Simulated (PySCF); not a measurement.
**Core-level binding energies of Cu(py)(OH)**

Cu(py)(OH), C5H6CuNO (singlet state).
Z-matrix (Å and degrees, PBE0-D3(BJ)/def2-SVP geometry), rows numbered from 1:
```
Cu
N   1  1.8920
C   2  1.3435  1  120.81
C   3  1.3886  2  122.57  1  -179.94
C   4  1.3929  3  118.91  2     0.01
C   5  1.3929  4  118.57  3    -0.02
C   2  1.3439  1  120.71  3  -179.94
H   3  1.0923  2  116.24  1     0.11
H   4  1.0914  3  119.61  2   179.99
H   5  1.0923  4  120.72  3   179.98
H   6  1.0913  5  121.41  4  -179.97
H   7  1.0923  2  116.35  1    -0.03
O   1  1.7751  2  176.38  3  -173.68
H  13  0.9628  1  110.13  3     6.56
```

The calculation used delta-SCF UKS SCAN, pcX-2 on the ionised atom (unc-x2c-TZVPall on a metal), pcseg-1 elsewhere, spin-free X2C (PySCF). These are vertical core ionisation energies against the vacuum level, from separate self-consistent calculations with and without the core hole.

Q: What binding energy does each computed site have?

A: 
| atom(s) | bonded to | level | binding energy (eV) | 2p1/2 (eV) | count |
| --- | --- | --- | --- | --- | --- |
| Cu1 | O and N | Cu 2p3/2 | 937.39 | 958.05 | 1 |
| O13 | H and Cu | O 1s | 535.35 | – | 1 |

Q: What is the longest wavelength that can ionise O 1s of O13 vertically?

A: λ = hc/E = 12398.42 eV Å / 535.35 eV = 23.159 Å.

Q: Express the binding energy of O 1s of O13 in atomic units and per mole.

A: 535.35 eV = 19.6737 Eh = 51653 kJ/mol.

Not every level is listed. Spin–orbit and ligand-field terms were added within each 2p shell after the spin-free SCF. 2p1/2 minus 2p3/2 (ligand field included): Cu 20.66 eV. Satellites of the metal's 2p lines aren't described. No level of carbon or nitrogen is listed. Geometry: PBE0-D3(BJ)/def2-SVP; no solvent, vibrations or thermal averaging. Metal 2p energies of this one-determinant scheme are less reliable than its 1s energies.

On Intel Xeon at 2.50 GHz, one thread, shared host, this took 4.2 min of wall time and 0.85 GiB of memory at its peak.
